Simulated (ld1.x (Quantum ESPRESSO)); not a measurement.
## Building the ultrasoft potential for hafnium (PW91, scalar-relativistic).

ld1.x (Quantum ESPRESSO) 7.5 was run on this input:

```
&input
   title='Hf', zed=72., rel=1, dft='PW91', iswitch=3,
   config='[Xe] 4f14 5d2 6s0 6p0',
   nld=3, rlderiv=3.60, eminld=-8.0, emaxld=5.0, deld=0.04
 /
 &inputp
   pseudotype=3, tm=.true., lloc=-2, rcloc=1.70,
   nlcc=.true., new_core_ps=.true.,
   which_augfun='PSQ', rmatch_augfun=2.05,
   file_pseudopw='Hf.UPF', file_wfcaegen='ae.wfc', file_wfcncgen='nc.wfc', file_beta='beta', file_chi='chi', file_wfcusgen='us.wfc'
 /
6
5S  1  0   2.00   0.00  2.00  2.15  0.0
6S  2  0   0.00   0.00  2.00  2.15  0.0
5P  2  1   6.00   0.00  1.85  2.30  0.0
6P  3  1   0.00   0.00  1.85  2.30  0.0
5D  3  2   2.00   0.00  2.50  3.30  0.0
5D  3  2   0.00   1.25  2.50  3.30  0.0
 &test
   configts(1)='5s2 5p6 5d2 6s0 6p0'
 /
```

Command:

```bash
ld1.x < Hf.in > Hf.out
```

The program printed (shortened: banner, matrices, multipoles, cross overlaps and the repeated all-electron block are left out):

```
Program LD1 v.7.5
     --------------------------- All-electron run ----------------------------

     Hf
     scalar relativistic calculation

     atomic number is 72.00
     dft =PW91   lsd =0 sic =0 latt =0  beta=0.20 tr2=1.0E-14
     Exchange-correlation= PW91
                           (   1   4   2   2   0   0   0)
     mesh =1271 r(mesh) =  99.31870 a.u. xmin = -7.00 dx = 0.01250
     1 Ry =  13.60569312 eV, c = 137.03599908

     n l     nl                  e(Ry)          e(Ha)          e(eV)
     1 0     1S 1( 2.00)     -4800.1472     -2400.0736    -65309.3298
     2 0     2S 1( 2.00)      -821.8379      -410.9190    -11181.6748
     2 1     2P 1( 6.00)      -721.7367      -360.8684     -9819.7284
     3 0     3S 1( 2.00)      -188.1128       -94.0564     -2559.4044
     3 1     3P 1( 6.00)      -158.2133       -79.1067     -2152.6017
     4 0     4S 1( 2.00)       -38.7822       -19.3911      -527.6591
     4 1     4P 1( 6.00)       -28.9743       -14.4872      -394.2161
     3 2     3D 1(10.00)      -122.8351       -61.4175     -1671.2562
     5 0     5S 1( 2.00)        -6.0393        -3.0197       -82.1689
     5 1     5P 1( 6.00)        -3.7265        -1.8632       -50.7010
     4 2     4D 1(10.00)       -16.3038        -8.1519      -221.8243
     4 3     4F 1(14.00)        -2.3514        -1.1757       -31.9927
     5 2     5D 1( 2.00)        -1.2321        -0.6161       -16.7636
     6 0     6S 1( 0.00)        -1.2885        -0.6443       -17.5315
     6 1     6P 1( 0.00)        -0.8883        -0.4441       -12.0855

     final scf error:  6.6E-15 reached in  32 iterations

     Etot =  -30157.938154 Ry,  -15078.969077 Ha, -410319.651750 eV

     Ekin =   33048.126195 Ry,   16524.063097 Ha,  449642.663293 eV
     Encl =  -74323.450644 Ry,  -37161.725322 Ha,-1011222.061302 eV
     Eh   =   11734.996881 Ry,    5867.498440 Ha,  159662.766362 eV
     Exc  =    -617.610586 Ry,    -308.805293 Ha,   -8403.020102 eV

     normalization and overlap integrals

     s(1S/1S) =  1.000000  <r> =   0.0190  <r2> =    0.0005  r(max) =   0.0120
     s(2S/2S) =  1.000000  <r> =   0.0804  <r2> =    0.0076  r(max) =   0.0679
     s(2P/2P) =  1.000000  <r> =   0.0717  <r2> =    0.0063  r(max) =   0.0556
     s(3S/3S) =  1.000000  <r> =   0.2086  <r2> =    0.0498  r(max) =   0.1917
     s(3P/3P) =  1.000000  <r> =   0.2085  <r2> =    0.0504  r(max) =   0.1893
     s(4S/4S) =  1.000000  <r> =   0.4682  <r2> =    0.2475  r(max) =   0.4375
     s(4P/4P) =  1.000000  <r> =   0.4976  <r2> =    0.2818  r(max) =   0.4599
     s(3D/3D) =  1.000000  <r> =   0.1890  <r2> =    0.0419  r(max) =   0.1550
     s(5S/5S) =  1.000000  <r> =   1.1346  <r2> =    1.4485  r(max) =   1.0109
     s(5P/5P) =  1.000000  <r> =   1.3379  <r2> =    2.0329  r(max) =   1.1599
     s(4D/4D) =  1.000000  <r> =   0.5351  <r2> =    0.3323  r(max) =   0.4716
     s(4F/4F) =  1.000000  <r> =   0.6763  <r2> =    0.5921  r(max) =   0.4542
     s(5D/5D) =  1.000000  <r> =   2.1144  <r2> =    5.2801  r(max) =   1.6460
     s(6S/6S) =  1.000000  <r> =   3.0111  <r2> =   10.1676  r(max) =   2.6800
     s(6P/6P) =  1.000000  <r> =   3.7854  <r2> =   16.0218  r(max) =   3.3563

     ------------------------ End of All-electron run ------------------------

     --------------------- Generating US pseudopotential ---------------------

      Generating local potential from pseudized AE potential:
      Matching radius rcloc =   1.7000
      Enforcing V''(0)=0 (lloc=-2)

      Local pseudo, rcloc= 1.688 Estimated cut-off energy=    11.14 Ry

      Computing core charge for nlcc:

       r > 0.91 : true rho core
      Core charge pseudized with two Bessel functions
      Integrated core pseudo-charge :  26.60
      Wfc-us  5S rcutus= 2.167  Estimated cut-off energy=    12.27 Ry
      Wfc-us  6S rcutus= 2.167  Estimated cut-off energy=    25.18 Ry
      Wfc-us  5P rcutus= 2.278  Estimated cut-off energy=    16.69 Ry
      Wfc-us  6P rcutus= 2.278  Estimated cut-off energy=    31.41 Ry
      Wfc-us  5D rcutus= 3.315  Estimated cut-off energy=    10.88 Ry
      Wfc-us  5D rcutus= 3.315  Estimated cut-off energy=    11.14 Ry

     Q pseudized with Bessel functions
     Expected ecutrho=      91.0774 due to l1=  2   l2=  2

     ------------------- End of pseudopotential generation -------------------

     Computing logarithmic derivative in   3.59521
     Computing logarithmic derivative in   3.59521
     Computing the partial wave expansion
     R is outside the sphere for l=    0 j= 0.00
     R is outside the sphere for l=    0 j= 0.00
     R is outside the sphere for l=    1 j= 0.00
     R is outside the sphere for l=    1 j= 0.00
     R is outside the sphere for l=    2 j= 0.00
     R is outside the sphere for l=    2 j= 0.00

     ---------------------- Testing the pseudopotential ----------------------

     Hf
     scalar relativistic calculation

     atomic number is 72.00   valence charge is 12.00
     dft =PW91   lsd =0 sic =0 latt =0  beta=0.20 tr2=1.0E-14
     mesh =1271 r(mesh) =  99.31870 xmin = -7.00 dx = 0.01250

     n l     nl             e AE (Ry)        e PS (Ry)    De AE-PS (Ry)
     1 0     5S   1( 2.00)       -6.03930       -6.03930       -0.00000
     2 1     5P   1( 6.00)       -3.72645       -3.72645       -0.00000
     3 2     5D   1( 2.00)       -1.23210       -1.23210        0.00000
     2 0     6S   1( 0.00)       -1.28854       -1.28854        0.00000
     3 1     6P   1( 0.00)       -0.88827       -0.88827       -0.00000

     eps = 4.2E-15  iter =  3

     Etot =  -30157.938154 Ry,  -15078.969077 Ha, -410319.651750 eV
     Etotps =  -189.666161 Ry,     -94.833081 Ha,   -2580.539589 eV

     Ekin =      18.933823 Ry,       9.466912 Ha,     257.607786 eV
     Encl =    -174.429457 Ry,     -87.214729 Ha,   -2373.233667 eV
     Ehrt =      65.955726 Ry,      32.977863 Ha,     897.373368 eV
     Ecxc =    -107.385831 Ry,     -53.692916 Ha,   -1461.058665 eV
     (Ecc =     -88.456099 Ry,     -44.228049 Ha,   -1203.506538 eV)
     Epseu=       7.259578 Ry,       3.629789 Ha,      98.771590 eV

     ---------------------- End of pseudopotential test ----------------------
```

The ghost test of this file was not conclusive. Its overlap operator is not positive definite in a basis up to 400 Ry (lowest eigenvalue p -1.00), so the file is unfit for use: the generalised eigenproblem breaks down once the basis is large enough, and its test numbers describe a broken file.

Generation and configuration tests took about 1.9 s on one core of a shared server CPU.
